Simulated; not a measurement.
Input for the program: U-r2SCAN/cc-pVTZ on CH7BO (SMILES BC.O), a point of a bond scan (R = 0.870 Å).

Input:
```yaml
crystal:
  periodic: [false, false, false]
  atoms:
    - {symbol: B, position_ang: [0.67230456, -0.24457985, -0.23167680]}
    - {symbol: H, position_ang: [1.31794256, -0.97935270, 0.46836764]}
    - {symbol: H, position_ang: [1.32603407, 0.52453290, -0.89494853]}
    - {symbol: C, position_ang: [-0.64248602, -0.83071409, -0.90081973]}
    - {symbol: H, position_ang: [-1.27088099, -0.07313833, -1.38419895]}
    - {symbol: H, position_ang: [-1.26912320, -1.39563636, -0.20494978]}
    - {symbol: H, position_ang: [-0.34904936, -1.52575781, -1.69518252]}
    - {symbol: O, position_ang: [0.04800893, 0.85380800, 1.02715023]}
    - {symbol: H, position_ang: [-0.40275827, 1.48950260, 0.64004999]}
    - {symbol: H, position_ang: [0.80724234, 1.26593675, 1.45997373]}
basis:
  gaussian:
    orbitals: cc-pVTZ
hamiltonian:
  xc: {name: r2SCAN}
magnetization: {spin_polarized: true, initial_magnetization: 0}
```

The log:

```
WARN dft: RAYON_NUM_THREADS=1 ignored (pool sized by the plan → 1); use --threads N
Functional definition: r2SCAN
integrals: 0.07 GiB planned
963 factors; their error is unknown
mean field: 0.88 GiB planned
mean field evaluation 1: about -3863.2922 eV, gradient 4.9e1 eV
mean field evaluation 2: about -3854.2497 eV, gradient 6.6e1 eV
mean field evaluation 4: about -3873.2343 eV, gradient 3.9e0 eV
mean field evaluation 8: about -3873.3009 eV, gradient 3.2e-2 eV
mean field evaluation 16: about -3873.2780 eV, gradient 1.4e-5 eV
mean field -3873.27802372 eV, -142.3403419696 hartree, gradient 1.5e-5 eV, S^2 0.000000; 0 other end points of the search recorded, 0 dependent functions left out
reference -3873.27803655 eV, -142.3403424409 hartree; 13, 13 occupied and 175, 175 virtual orbitals, 963 factors
Total energy: -3873.27803655 eV, -142.3403424409 hartree
```

Self-consistency was reached.

Cost: roughly 10 core-seconds.
